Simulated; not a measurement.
Reactions of `C[O][Ge]([CH3])([NH2])[F]`.

Isolated molecules relaxed with PBE0-D4/def2-TZVP; ΔE leaves out vibrations. CBS: MP2 limit from def2 TZ/QZ plus the TZ coupled-cluster correction, frozen cores. This one scheme is used for every species, atoms too. DFT in def2-TZVPP. B3LYP here is the variant with VWN-RPA as its local correlation; programs differ in this. No spin–orbit coupling; open shells (•) take unrestricted orbitals. Spin–orbit coupling would lower the free atoms: a little for C, F, O; clearly for Ge. For Ge outer-core shells are correlated without core-valence functions, so the limit isn't a true one: a few kJ/mol of doubt a bond, and 10 to 20 or more in all where bonds break to atoms. Scalar relativity is left out up to krypton. Each species was taken in one conformer, which may not be the lowest.

| reaction | CCSD(T)/CBS(def2) (kJ/mol) |
| --- | --- |
| `C[O][Ge]([CH3])([NH2])[F]` → dimethyl ether + `[NH2][Ge][F]` | ? |
| `C[O][Ge]([CH3])([NH2])[F]` → `[CH2]` (triplet) + `[CH3][Ge]([NH2])([OH])[F]` | 380 |
| `C[O][Ge]([CH3])([NH2])[F]` + H₂O → `[CH3][Ge]([NH2])([OH])[F]` + CH₃OH | 5 |
| `C[O][Ge]([CH3])([NH2])[F]` → fluoromethane + `C[O][Ge][NH2]` | ? |
| `C[O][Ge]([CH3])([NH2])[F]` + H₂ → `[CH3][GeH]([NH2])[F]` + CH₃OH | 31 |
| `C[O][Ge]([CH3])([NH2])[F]` + H₂S → `C[O][Ge]([CH3])([F])[SH]` + NH₃ | -34 |
| `C[O][Ge]([CH3])([NH2])[F]` + `[OH][Ge]([F])([Cl])[Cl]` → `[CH3][Ge]([NH2])([F])[Cl]` + `C[O][Ge]([OH])([F])[Cl]` | -13 |
| `C[O][Ge]([CH3])([NH2])[F]` + `[SiH3][O][Ge][Cl]` → `C[O][Ge]([CH3])([NH2])[Cl]` + `[F][Ge][O][SiH3]` | -2 |
| `C[O][Ge]([CH3])([NH2])[F]` → 2 C• + F• + Ge• + 8 H• + N• + O• | 5206 |
| `C[O][Ge]([CH3])([NH2])[F]` + HCl → `C[O][Ge]([CH3])([NH2])[Cl]` + H–F | ? |

Q: Fill in the missing values. (Best estimate.)

A: The calculation gave: `C[O][Ge]([CH3])([NH2])[F]` → dimethyl ether + `[NH2][Ge][F]`: +168.5 kJ/mol; `C[O][Ge]([CH3])([NH2])[F]` → fluoromethane + `C[O][Ge][NH2]`: +215.1 kJ/mol; `C[O][Ge]([CH3])([NH2])[F]` + HCl → `C[O][Ge]([CH3])([NH2])[Cl]` + H–F: -10.4 kJ/mol.

Largest T1 diagnostic: 0.015, for `[F][Ge][O][SiH3]`.

Wall times of runs on species here (2 to 14 atoms): PBE0-D4/def2-TZVPP single point (22 runs), 0.05 to 13 s each on 2 to 4 threads, plus one NVIDIA H100 GPU for 3 of the runs; CCSD(T)/def2-TZVPP single point (22 runs), 0.1 s to 7.9 min each on 2 to 4 threads, plus one NVIDIA H100 GPU for 4 of the runs; PBE0-D4/def2-TZVP relaxation (22 runs), 0.15 to 99 s each on 2 to 4 threads, plus one NVIDIA H100 GPU for 4 of the runs; PBE0-D4/def2-TZVP vibrational analysis (17 runs), 0.15 s to 5 min each on 2 to 4 threads. They ran on various AMD EPYC and Arm Neoverse processors (where recorded). Some hosts and some GPUs were shared, and the program was a development build.
